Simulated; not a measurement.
Input (CCSD(T)/def2-TZVPPD): A basis named .json is the Basis Set Exchange file of that set.

Input:
```yaml
crystal:
  periodic: [false, false, false]
  atoms:
    - {symbol: Zr, position_ang: [0.00000000, 0.00000000, 0.00000000]}
basis:
  gaussian:
    orbitals: def2-TZVPPD.json
total_charge: -1
magnetization: {spin_polarized: true, initial_magnetization: 3}
correlation: {method: ccsd_t, electrons: outside_noble_gas}
scf: {lower_state_search: full}
```

The UHF reference of this quartet Zr⁻ run is a saddle point of the mean-field energy, not the lowest determinant found; the lower determinants gave higher energies once singles and doubles were included.

End of the output:

```
determinant -1263.25308039 eV, -46.4236944407 hartree, with singles and doubles -1265.13937328 eV, -46.4930144257 hartree
determinant -1263.08434500 eV, -46.4174935293 hartree, with singles and doubles -1265.28782368 eV, -46.4984698773 hartree
determinant -1262.51403203 eV, -46.3965349145 hartree, with singles and doubles -1264.88276335 eV, -46.4835841847 hartree
4 core orbitals not correlated
reference -1263.25799878 eV, -46.4238751882 hartree; 4, 1 occupied and 48, 51 virtual orbitals, 372 factors
second order -1.66376011 eV of doubles, -0.00000000 eV of singles
coupled cluster: 0.11 GiB planned
cycle   1  -2.13937915 eV  change    2.4e-6 eV  update   9.4e-5
cycle   2  -2.13937904 eV  change    1.1e-7 eV  update   2.7e-5
cycle   3  -2.13937981 eV  change   -7.6e-7 eV  update   1.7e-5
cycle   4  -2.13937960 eV  change    2.1e-7 eV  update   1.1e-5
cycle   5  -2.13937956 eV  change    3.8e-8 eV  update   8.6e-6
cycle   6  -2.13937947 eV  change    9.2e-8 eV  update   5.5e-6
perturbative correction -0.16372365 eV, -0.0060167332 hartree
Total energy: -1265.56110190 eV, -46.5085126668 hartree
```
